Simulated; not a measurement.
Values are calculated unless marked as measured or tabulated.
Q: Species: Ac55+. Configuration: [Ar] 3d10 4s2 4p4 (the NIST ground configuration). Level of theory: Dirac Kohn-Sham, LB94 model potential, spin-unpolarised, spherical densities, finite nucleus; open shells fill j = l - 1/2 first; Fermi nuclear charge, rms radius 5.6697 fm (a radial shooting solver on a logarithmic mesh with Libxc functionals). Some entries of the table are withheld. Estimate them.

orbital  occ.  eigenvalue (hartree)  r(max) (bohr)  <r> (bohr)
1s1/2       2             -4049.865       0.008611     0.01432
2s1/2       2             -840.1874        0.05096         (1)
2p1/2       2             -814.9477        0.03661         (2)
2p3/2       4             -694.3434        0.04518         (3)
3s1/2       2             -290.1191         0.1427      0.1523
3p1/2       2                   (4)         0.1321         (5)
3p3/2       4                   (6)         0.1487         (7)
3d3/2       4             -232.1960         0.1143      0.1375
3d5/2       6             -226.2275         0.1187      0.1425
4s1/2       2             -140.1902         0.3011         (8)
4p1/2       2             -135.1991         0.2949         (9)
4p3/2       2             -125.5086         0.3210        (10)

A: 
(1) 2s1/2 <r> (bohr): 0.05928
(2) 2p1/2 <r> (bohr): 0.04814
(3) 2p3/2 <r> (bohr): 0.05793
(4) 3p1/2 eigenvalue (hartree): -278.7282
(5) 3p1/2 <r> (bohr): 0.1430
(6) 3p3/2 eigenvalue (hartree): -250.2731
(7) 3p3/2 <r> (bohr): 0.1596
(8) 4s1/2 <r> (bohr): 0.3037
(9) 4p1/2 <r> (bohr): 0.2982
(10) 4p3/2 <r> (bohr): 0.3224

Time and hardware: the run behind this took 0.09 s of wall time on one thread (processor not recorded).
